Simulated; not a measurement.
A set of 12 reactions (substitution), with CCSD(T)/CBS values in kJ/mol:

```
                                                                reaction     ΔE
                         `N#[C][SnH2][F]` + `BO` → `BOC#N` + `[F][SnH3]`  133.1
                                 `F[CH2][AlH2]` + NH₃ → `NCF` + `[AlH3]`    9.0
         `C[CH](C)[Ga]([CH3])[Cl]` + `BO` → `BOC(C)C` + `[CH3][GaH][Cl]`   48.2
                   `C=C(Cl)C(C)O` + `O[SiH3]` → `CC(O)O[SiH3]` + `C=CCl`   28.3
                               `C#CCOCC` + `C=CCS` → `C=CCSCC` + `C#CCO`  -35.9
          `C=CN(C)C` + `F[Si](F)(F)[SeH]` → `C=C[Se][Si](F)(F)F` + `CNC`   20.0
`CC=N` + `C[O][Sn]([OH])([O]C)[O]C` → `C[O][Sn]([O]C)([O]C)[O]C` + `C=N`   84.6
                                       `CCBS` + `CCSS` → `CCSSCC` + `BS`   28.2
                       `N=CC(N)=O` + `N[SiH3]` → `NC(=O)N[SiH3]` + `C=N`   -8.6
                     `CC(C)CO` + `OB(O)[TeH]` → `CC(C)[Te]B(O)O` + CH₃OH   -4.2
                            `BN/C=N/C=C` + H₂Se → `C=C/N=C\[SeH]` + `BN`   -5.2
                         `CCB(N)N` + `CC(=N)N` → `C/N=C(\C)N` + `CB(N)N`   16.8
```

Computed with an electronic-structure code on PBE0-D4/def2-TZVP structures; ΔE is electronic, products minus reactants. CCSD(T)/CBS is the MP2 limit (def2-TZVPP, def2-QZVPP) plus CCSD(T) − MP2 in def2-TZVPP, frozen cores. This one scheme is used for every species. Double bonds are as drawn, so ΔE can hold a change between cis and trans. DFT in def2-TZVPP. def2 core potentials past Kr. For Ga, Se, Sn, Te outer-core shells are correlated without core-valence functions, which leaves a few kJ/mol of doubt a bond. Scalar relativity is left out up to krypton. One conformer a species, not always the lowest.

(1) Give the mean, mean absolute and largest difference (level minus CCSD(T)/CBS, kJ/mol) for: r2SCAN-D4, PBE0-D4, ωB97X-V, ωB97M-V, PBE, r2SCAN, PBE0, HF/def2-TZVPP, SCS-MP2/def2-TZVPP, CCSD/def2-TZVPP, CCSD(T)/def2-TZVPP, HF/def2-QZVPP, SCS-MP2/def2-QZVPP, HF/CBS(def2). (Estimate.)

The largest T1 diagnostic in the set is 0.016, for `BOC#N` (customary mark 0.02).

CCSD(T)/CBS is a level of theory with its own doubt, and the functionals carry their triple-zeta basis error, so these figures describe this set and don't rank the functionals.

Results:

(1) The calculation gave: 
```
             level  mean  mean absolute  largest
         r2SCAN-D4  -1.6            6.2    -21.1
           PBE0-D4  -1.5            5.7    -22.8
           ωB97X-V  -1.5            7.3    -15.7
           ωB97M-V  -0.2            5.1    -10.9
               PBE  -1.9            7.5    -26.4
            r2SCAN  -1.3            6.8    -21.2
              PBE0  -0.5            7.7    -23.4
     HF/def2-TZVPP  -1.6           14.8    -29.4
SCS-MP2/def2-TZVPP  -1.1            1.8     -6.6
   CCSD/def2-TZVPP   0.1            4.7      8.6
CCSD(T)/def2-TZVPP  -0.5            2.8     -5.3
     HF/def2-QZVPP  -1.7           14.9    -30.8
SCS-MP2/def2-QZVPP  -0.8            1.6     -3.2
      HF/CBS(def2)  -1.7           15.0    -31.0
```

Wall times of runs on species here (3 to 21 atoms): PBE0-D4/def2-TZVPP single point (46 runs), 0.35 to 14 s each on 2 to 4 threads, plus one NVIDIA H100 GPU for 8 of the runs; B97M-V/def2-TZVPP single point (38 runs), 1 to 13 s each on 2 to 4 threads, plus one NVIDIA H100 GPU for 6 of the runs; wB97M-V/def2-TZVPP single point (46 runs), 1.4 to 17 s each on 2 to 4 threads, plus one NVIDIA H100 GPU for 8 of the runs; MP2/def2-QZVPP single point (33 runs), 3.6 to 46 s each on 2 to 4 threads, plus one NVIDIA H100 GPU for 8 of the runs; CCSD(T)/def2-QZVPP single point (13 runs), 4.9 to 87 s each on 2 to 4 threads, plus one NVIDIA H100 GPU for 3 of the runs; PBE0-D4/def2-TZVP vibrational analysis (36 runs), 4.5 s to 4.3 min each on 2 to 4 threads, plus one NVIDIA H100 GPU for 4 of the runs. They ran on various AMD EPYC, Arm Neoverse and Intel Xeon processors (where recorded). Some hosts and some GPUs were shared, so the times are rough. The program was a development build.
